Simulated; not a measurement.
Molecular dynamics of AlH$_{5}$OSSi

input.yaml

```yaml
crystal:
  periodic: [false, false, false]
  atoms:
    - { symbol: Al, position_ang: [-0.473655, 1.564599, -1.579701] }
    - { symbol: O, position_ang: [0.356956, 0.185828, -0.989724] }
    - { symbol: Si, position_ang: [0.776377, -1.12157, -0.079177] }
    - { symbol: S, position_ang: [-0.797677, -0.85736, 2.054928] }
    - { symbol: H, position_ang: [0.076876, 2.20425, -2.910932] }
    - { symbol: H, position_ang: [-1.730078, 2.079567, -0.778718] }
    - { symbol: H, position_ang: [2.012045, -0.747307, 0.697852] }
    - { symbol: H, position_ang: [-0.384046, -1.894256, 0.754664] }
    - { symbol: H, position_ang: [0.1632, -1.413751, 2.830818] }
basis:
  gaussian: { orbitals: def2-SVP }
hamiltonian:
  xc: b3lyp
  dispersion: d4
md:
  timestep: 0.5
  n_steps: 200
  ensemble: nve
  temperature: 300.0
  initial_velocities: maxwell_boltzmann
  seed: 12880
```

Launched with:

```bash
$ dft run input.yaml --threads 2 --pin off --max-ram 3072MiB --backend cpu --events-out ev --progress --plain --runs-dir out
```

It starts at the highest image of a converged band. Of that band: A structure lower than the last end lies on the path between it and the top, so the climb from that side starts below the end, which may itself be a saddle point or a shallow side well. Neighbouring images differ by up to 2.3 eV, so the band resolves the path poorly. A vibrational analysis at the climbing image gives one clearly imaginary mode, 872i cm⁻¹: a first-order saddle point.

Output, in part (step lines, the closing report, with atoms numbered from 0):

```
md step     0: t =     0.00 fs  T =   300.0 K  F+E_penalty+E_count = -27431.09554140 eV  E_kin = 0.271446 eV  conserved = -27430.82409540 eV  (26 SCF iters)
[... lines left out ...]
Total energy: -27431.31553591 eV, -1008.0822523312 hartree
Atom 0 at    -0.510848     1.493161    -1.467421 Å, force    -0.582074     0.315210     0.041506 eV/Å
Atom 1 at     0.469136     0.285040    -0.755502 Å, force    -0.362184     0.782906    -0.186510 eV/Å
Atom 2 at     1.081014    -1.232180    -0.649346 Å, force     0.465217    -0.862588     0.577039 eV/Å
Atom 3 at    -1.002698    -0.835642     2.332671 Å, force     0.438099     0.310561    -0.234925 eV/Å
Atom 4 at     0.018869     2.201212    -2.797313 Å, force    -0.113711    -0.072532     0.265636 eV/Å
Atom 5 at    -1.934776     1.796619    -0.718427 Å, force     0.631598    -0.086030    -0.332511 eV/Å
Atom 6 at     1.906936    -1.046639     0.678439 Å, force    -0.120588    -0.041824    -0.281608 eV/Å
Atom 7 at    -2.154132    -0.261445     1.989623 Å, force    -0.840115    -0.143456    -0.012612 eV/Å
Atom 8 at    -0.450868     0.267338     1.770678 Å, force     0.483758    -0.202246     0.163984 eV/Å
Dipole moment:    -0.213584     0.349210    -0.126840 e Å
```

The steps, from the saved trajectory:

```json
{"time (fs)": "0.0", "T (K)": "300", "potential energy less start (eV)": "0.000", "conserved less start (meV/atom)": "0.00"}
{"time (fs)": "3.0", "T (K)": "230", "potential energy less start (eV)": "0.064", "conserved less start (meV/atom)": "0.05"}
{"time (fs)": "6.0", "T (K)": "212", "potential energy less start (eV)": "0.080", "conserved less start (meV/atom)": "0.03"}
{"time (fs)": "9.0", "T (K)": "195", "potential energy less start (eV)": "0.095", "conserved less start (meV/atom)": "0.03"}
{"time (fs)": "12.0", "T (K)": "168", "potential energy less start (eV)": "0.120", "conserved less start (meV/atom)": "0.05"}
{"time (fs)": "15.0", "T (K)": "217", "potential energy less start (eV)": "0.076", "conserved less start (meV/atom)": "0.04"}
{"time (fs)": "18.0", "T (K)": "275", "potential energy less start (eV)": "0.023", "conserved less start (meV/atom)": "0.02"}
{"time (fs)": "21.0", "T (K)": "279", "potential energy less start (eV)": "0.019", "conserved less start (meV/atom)": "0.06"}
{"time (fs)": "24.0", "T (K)": "394", "potential energy less start (eV)": "-0.085", "conserved less start (meV/atom)": "0.01"}
{"time (fs)": "27.0", "T (K)": "454", "potential energy less start (eV)": "-0.139", "conserved less start (meV/atom)": "0.02"}
{"time (fs)": "30.0", "T (K)": "472", "potential energy less start (eV)": "-0.155", "conserved less start (meV/atom)": "0.06"}
{"time (fs)": "33.0", "T (K)": "601", "potential energy less start (eV)": "-0.272", "conserved less start (meV/atom)": "0.01"}
{"time (fs)": "36.0", "T (K)": "669", "potential energy less start (eV)": "-0.334", "conserved less start (meV/atom)": "0.04"}
{"time (fs)": "39.0", "T (K)": "722", "potential energy less start (eV)": "-0.381", "conserved less start (meV/atom)": "0.01"}
{"time (fs)": "42.0", "T (K)": "729", "potential energy less start (eV)": "-0.388", "conserved less start (meV/atom)": "0.01"}
{"time (fs)": "45.0", "T (K)": "709", "potential energy less start (eV)": "-0.370", "conserved less start (meV/atom)": "0.01"}
{"time (fs)": "48.0", "T (K)": "656", "potential energy less start (eV)": "-0.321", "conserved less start (meV/atom)": "0.05"}
{"time (fs)": "51.0", "T (K)": "657", "potential energy less start (eV)": "-0.323", "conserved less start (meV/atom)": "0.00"}
{"time (fs)": "54.0", "T (K)": "557", "potential energy less start (eV)": "-0.232", "conserved less start (meV/atom)": "0.05"}
{"time (fs)": "57.0", "T (K)": "562", "potential energy less start (eV)": "-0.237", "conserved less start (meV/atom)": "0.02"}
{"time (fs)": "60.0", "T (K)": "568", "potential energy less start (eV)": "-0.242", "conserved less start (meV/atom)": "0.02"}
{"time (fs)": "63.0", "T (K)": "507", "potential energy less start (eV)": "-0.187", "conserved less start (meV/atom)": "0.04"}
{"time (fs)": "66.0", "T (K)": "480", "potential energy less start (eV)": "-0.163", "conserved less start (meV/atom)": "0.04"}
{"time (fs)": "69.0", "T (K)": "479", "potential energy less start (eV)": "-0.162", "conserved less start (meV/atom)": "0.01"}
{"time (fs)": "72.0", "T (K)": "427", "potential energy less start (eV)": "-0.114", "conserved less start (meV/atom)": "0.05"}
{"time (fs)": "75.0", "T (K)": "458", "potential energy less start (eV)": "-0.143", "conserved less start (meV/atom)": "0.03"}
{"time (fs)": "78.0", "T (K)": "488", "potential energy less start (eV)": "-0.170", "conserved less start (meV/atom)": "0.02"}
{"time (fs)": "81.0", "T (K)": "483", "potential energy less start (eV)": "-0.166", "conserved less start (meV/atom)": "0.05"}
{"time (fs)": "84.0", "T (K)": "560", "potential energy less start (eV)": "-0.235", "conserved less start (meV/atom)": "0.01"}
{"time (fs)": "87.0", "T (K)": "555", "potential energy less start (eV)": "-0.231", "conserved less start (meV/atom)": "0.03"}
{"time (fs)": "90.0", "T (K)": "536", "potential energy less start (eV)": "-0.213", "conserved less start (meV/atom)": "0.04"}
{"time (fs)": "93.0", "T (K)": "571", "potential energy less start (eV)": "-0.245", "conserved less start (meV/atom)": "0.02"}
{"time (fs)": "96.0", "T (K)": "575", "potential energy less start (eV)": "-0.249", "conserved less start (meV/atom)": "0.01"}
{"time (fs)": "99.0", "T (K)": "535", "potential energy less start (eV)": "-0.212", "conserved less start (meV/atom)": "0.06"}
```

The run went to its last step. The conserved energy stayed within 0.065 meV per atom of its start (net change 0.042 meV per atom), so the integration is sound. The system heated up, since it started high on the potential surface and ran downhill. A run of 0.1 ps of so small a system gives no equilibrium averages. The orbitals stay closed-shell, which can raise the energy where a bond breaks towards radicals; this wasn't checked here.

The step under study would form S4–H8 and break Si3–H8. These pairs go: S4–H8 1.71 → 1.33 Å, Si3–H8 1.62 → 4.29 Å. In the last frame they stand as after the step (other bonds may differ from the relaxed reactants and products). Also parted: Si3–S4 2.66 → 3.66 Å. It ends as AlH3OSi + H2S. Pairs count as bonded within 1.25 times the sum of covalent radii (0.12 Å more for H–H).

Last frame:

```xyz
9
Properties=species:S:1:pos:R:3
Al -0.511 1.493 -1.467
O 0.469 0.285 -0.755
Si 1.081 -1.232 -0.649
S -1.003 -0.836 2.333
H 0.019 2.201 -2.797
H -1.935 1.797 -0.718
H 1.907 -1.047 0.678
H -2.154 -0.261 1.990
H -0.451 0.267 1.771
```

Time of the run: 6.1 min on 2 threads of Intel(R) Xeon(R) Platinum 8375C CPU @ 2.90GHz (Ice Lake), on a shared host, peak memory 0.24 GiB.
